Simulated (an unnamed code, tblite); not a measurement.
Forces on diborane mono OMe (CH8B2O) at its r2SCAN-D4/def2-SVP geometry. Total charge 0; singlet.

The xTB rows come from tblite.

GFN1-xTB (tblite), largest force 0.96 eV/Å:

```xyz
12
positions Å, forces eV/Å
B     0.006   -0.477    0.952    0.248   -0.554    0.739
O     1.034   -0.859    0.148    0.015    0.044   -0.114
C     1.213   -0.347   -1.156    0.154    0.040   -0.309
H    -0.070   -0.963    2.051    0.124    0.158   -0.510
H    -0.132    0.915    1.068   -0.142    0.040   -0.071
B    -1.259    0.723    0.470   -0.466    0.392   -0.074
H    -1.229    1.239   -0.617   -0.113   -0.134    0.442
H    -2.117    0.974    1.275    0.238    0.013   -0.389
H    -1.252   -0.561    0.336   -0.056    0.153   -0.015
H     0.341   -0.567   -1.797    0.163    0.002    0.163
H     1.362    0.746   -1.141   -0.015   -0.225    0.048
H     2.103   -0.822   -1.591   -0.149    0.072    0.090
```

GFN2-xTB (tblite), largest force 0.75 eV/Å:

```
B 0.301 -0.471 0.493
O 0.014 0.003 -0.030
C 0.006 0.018 -0.043
H 0.299 0.109 -0.680
H -0.247 -0.046 -0.147
B -0.416 0.356 -0.079
H -0.235 -0.134 0.631
H 0.319 0.049 -0.587
H 0.009 0.290 0.021
H 0.204 0.037 0.211
H -0.050 -0.288 0.048
H -0.202 0.078 0.162
```

PBE-D4/def2-TZVP (unnamed code), largest force 0.48 eV/Å:

```
B -0.358 0.161 0.225
O 0.260 -0.296 0.196
C 0.040 0.190 -0.443
H 0.009 0.055 -0.127
H -0.059 -0.017 -0.016
B 0.040 -0.043 0.028
H -0.006 -0.055 0.120
H 0.092 -0.027 -0.084
H 0.000 0.059 0.022
H 0.026 0.013 0.028
H -0.015 -0.038 0.002
H -0.028 -0.001 0.050
```

Wall time with 12 atoms in the input: PBE-D4/def2-TZVP single point in the unnamed code, 1.1 s on 4 threads, on Intel Xeon Platinum 8559C. Time covers all that its run computed. The hosts were shared, and the unnamed code was a development build.
